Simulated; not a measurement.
Stepwise reaction of `[CH3][Al]([CH3])[F]` with methanol, as a gas-phase model of exchange steps in deposition or etching. ΔE in kJ/mol.

Calculated with an electronic-structure code (gas phase, PBE0-D4/def2-TZVP geometries, no zero-point term in ΔE). CBS: MP2 limit from def2 TZ/QZ plus the TZ coupled-cluster correction, frozen cores. This one scheme is used for every species. DFT in def2-TZVPP. B3LYP here is the variant with VWN-RPA as its local correlation; programs differ in this. Each species was taken in one conformer, which may not be the lowest.

| step | reaction | PBE-D4 | B3LYP-D4 | ωB97M-V | CCSD(T)/CBS |
| --- | --- | --- | --- | --- | --- |
| 1 | `[CH3][Al]([CH3])[F]` + CH₃OH → `C[O][Al]([CH3])[F]` + CH₄ | -134.7 | -148.3 | -141.5 | -142.9 |

Give the row of step 2, `C[O][Al]([CH3])[F]` + CH₃OH → `C[O][Al]([F])[O]C` + CH₄. (An estimate is asked.)

The calculation gave: 
```json
{"step": "2", "reaction": "`C[O][Al]([CH3])[F]` + CH₃OH → `C[O][Al]([F])[O]C` + CH₄", "PBE-D4": "-107.9", "B3LYP-D4": "-123.2", "ωB97M-V": "-115.7", "CCSD(T)/CBS": "-119.8"}
```

By hand: ΔE of the 2 steps together at CCSD(T)/CBS.

(-142.9) + (-119.8) = -262.7 kJ/mol, or -131.3 kJ/mol a step.

In ΔE each step is higher than the one before. All are downhill at CCSD(T)/CBS. PBE-D4 differs from CCSD(T)/CBS by 8.2 to 11.9 kJ/mol a step. Isolated molecules leave out the surface, adducts and barriers. Largest T1 diagnostic: 0.012.

Wall times of runs on species here (5 to 12 atoms): PBE0-D4/def2-TZVPP single point (5 runs), 0.25 to 3.5 s each; B3LYP-D4/def2-TZVPP single point (5 runs), 0.4 to 5.5 s each; PBE0-D4/def2-TZVP relaxation (5 runs), 0.85 to 46 s each; CCSD(T)/def2-TZVPP single point (5 runs), 0.55 s to 1.9 min each. They ran on 2 to 4 threads of AMD EPYC 9R45 or Arm Neoverse V2 (where recorded). Some hosts were shared, and the program was a development build.
